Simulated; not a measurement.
Born–Oppenheimer molecular dynamics of CH5NSi2 (9 atoms, charge 0, multiplicity 1). It starts from a relaxed structure.

Computed with RKS PBE-D4/6-31G.

- ensemble: NVE (velocity Verlet)
- time step: 0.5 fs
- steps asked: 150
- starting velocities drawn for: 500 K
- seed: 698121

First frame:

```xyz
9
Properties=species:S:1:pos:R:3
N 1.690 1.049 -1.717
C 0.828 1.025 -0.865
Si -0.088 1.246 0.743
Si -0.659 -1.077 1.017
H 1.885 0.707 -2.652
H -1.343 1.874 0.104
H -1.560 -1.677 -0.050
H 0.611 -1.906 1.069
H -1.363 -1.240 2.351
```

(1) What does the run give?

(2) What happens to the structure?

(3) How do temperature and energy run in time?

Answers

(1) All steps were run.

```json
{
 "steps done": "150",
 "time covered": "75 fs",
 "mean temperature over the second half": "252 K",
 "spread of the potential energy over the second half": "3.3 meV per atom",
 "mean potential energy of the second half above the start": "25.0 meV per atom"
}
```

The conserved energy stayed within 0.14 meV per atom of its start (net change 0.051 meV per atom), so the integration is sound. Over the second half the temperature averaged 0.50 of the 500 K drawn at the start: a run that starts near a minimum puts about half its kinetic energy into the potential. A run of 0.075 ps of so small a system gives no equilibrium averages. Limits of this set-up: no polarisation functions.

(2) The same pairs are bonded in the first frame and the last. Pairs count as bonded within 1.25 times the sum of covalent radii (0.12 Å more for H–H). This is one draw of velocities; another would differ in detail.

(3) 
```json
{"time (fs)": "0", "T (K)": "500", "potential energy less start (eV)": "0.000", "conserved less start (meV/atom)": "0.00"}
{"time (fs)": "3.5", "T (K)": "362", "potential energy less start (eV)": "0.126", "conserved less start (meV/atom)": "0.10"}
{"time (fs)": "7", "T (K)": "341", "potential energy less start (eV)": "0.145", "conserved less start (meV/atom)": "0.08"}
{"time (fs)": "10.5", "T (K)": "278", "potential energy less start (eV)": "0.202", "conserved less start (meV/atom)": "0.06"}
{"time (fs)": "14", "T (K)": "226", "potential energy less start (eV)": "0.248", "conserved less start (meV/atom)": "0.07"}
{"time (fs)": "17.5", "T (K)": "290", "potential energy less start (eV)": "0.190", "conserved less start (meV/atom)": "0.02"}
{"time (fs)": "21", "T (K)": "214", "potential energy less start (eV)": "0.260", "conserved less start (meV/atom)": "0.12"}
{"time (fs)": "24.5", "T (K)": "316", "potential energy less start (eV)": "0.167", "conserved less start (meV/atom)": "0.05"}
{"time (fs)": "28", "T (K)": "274", "potential energy less start (eV)": "0.206", "conserved less start (meV/atom)": "0.09"}
{"time (fs)": "31.5", "T (K)": "327", "potential energy less start (eV)": "0.157", "conserved less start (meV/atom)": "0.03"}
{"time (fs)": "35", "T (K)": "312", "potential energy less start (eV)": "0.170", "conserved less start (meV/atom)": "0.05"}
{"time (fs)": "38.5", "T (K)": "263", "potential energy less start (eV)": "0.215", "conserved less start (meV/atom)": "0.10"}
{"time (fs)": "42", "T (K)": "316", "potential energy less start (eV)": "0.167", "conserved less start (meV/atom)": "0.05"}
{"time (fs)": "45.5", "T (K)": "229", "potential energy less start (eV)": "0.246", "conserved less start (meV/atom)": "0.11"}
{"time (fs)": "49", "T (K)": "293", "potential energy less start (eV)": "0.188", "conserved less start (meV/atom)": "0.02"}
{"time (fs)": "52.5", "T (K)": "223", "potential energy less start (eV)": "0.251", "conserved less start (meV/atom)": "0.08"}
{"time (fs)": "56", "T (K)": "242", "potential energy less start (eV)": "0.234", "conserved less start (meV/atom)": "0.08"}
{"time (fs)": "59.5", "T (K)": "258", "potential energy less start (eV)": "0.219", "conserved less start (meV/atom)": "0.07"}
{"time (fs)": "63", "T (K)": "215", "potential energy less start (eV)": "0.259", "conserved less start (meV/atom)": "0.09"}
{"time (fs)": "66.5", "T (K)": "264", "potential energy less start (eV)": "0.213", "conserved less start (meV/atom)": "0.03"}
{"time (fs)": "70", "T (K)": "200", "potential energy less start (eV)": "0.272", "conserved less start (meV/atom)": "0.10"}
{"time (fs)": "73.5", "T (K)": "258", "potential energy less start (eV)": "0.219", "conserved less start (meV/atom)": "0.06"}
```

The run took 5 min on 1 thread of Arm Neoverse V2, on a shared host, peak memory 0.1 GiB.
